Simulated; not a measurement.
All-electron atom: No3+ in [Xe] 4f14 5d10 5f13 6s1.5 6p6 6f0.5 (fractional occupations, a model configuration). Calculated with a radial shooting solver on a logarithmic mesh with Libxc functionals: scalar-relativistic Kohn-Sham, B86b exchange with PBE correlation, spin-polarised, spherical densities, point nucleus; open shells are filled with parallel spins first (spin-orbit coupling, left out, can overturn this in heavy ions).

Unscreened Slater integrals over Kohn-Sham orbitals (cm^-1). They are taken over the spin-up orbitals.

integral    value
F0(6f,6f)   42466
F2(6f,6f)   23346
F4(6f,6f)   15609
F6(6f,6f)   11557
F0(6f,5f)   54342
F2(6f,5f)  6242.2
F4(6f,5f)  2149.8
F6(6f,5f)  1254.7
G0(6f,5f)  1482.6
G2(6f,5f)  1592.2
G4(6f,5f)  1220.5
G6(6f,5f)  949.61
F0(6f,6p)   53374
F2(6f,6p)   10308
G2(6f,6p)  1952.1
G4(6f,6p)  1485.2
F0(6f,6s)   53896
G3(6f,6s)  656.34
F0(5f,5f)  200940
F2(5f,5f)  100040
F4(5f,5f)   65507
F6(5f,5f)   48182
F0(5f,6p)  152670
F2(5f,6p)   65187
G2(5f,6p)   39583
G4(5f,6p)   29703
F0(5f,6s)  178780
G3(5f,6s)   53620
F0(6p,6p)  133030
F2(6p,6p)   72998
F0(6p,6s)  146200
G1(6p,6s)   88451
F0(6s,6s)  166600

Derived for the open shells (J is the average intra-shell exchange parameter used in DFT+U). 5f: F4/F2 = 0.655, F6/F2 = 0.482, J = (286 F2 + 195 F4 + 250 F6)/6435 = 8303 cm^-1. 6f: F4/F2 = 0.669, F6/F2 = 0.495, J = (286 F2 + 195 F4 + 250 F6)/6435 = 1960 cm^-1.

Time and hardware: the run behind this took 0.44 s of wall time on one thread (processor not recorded).
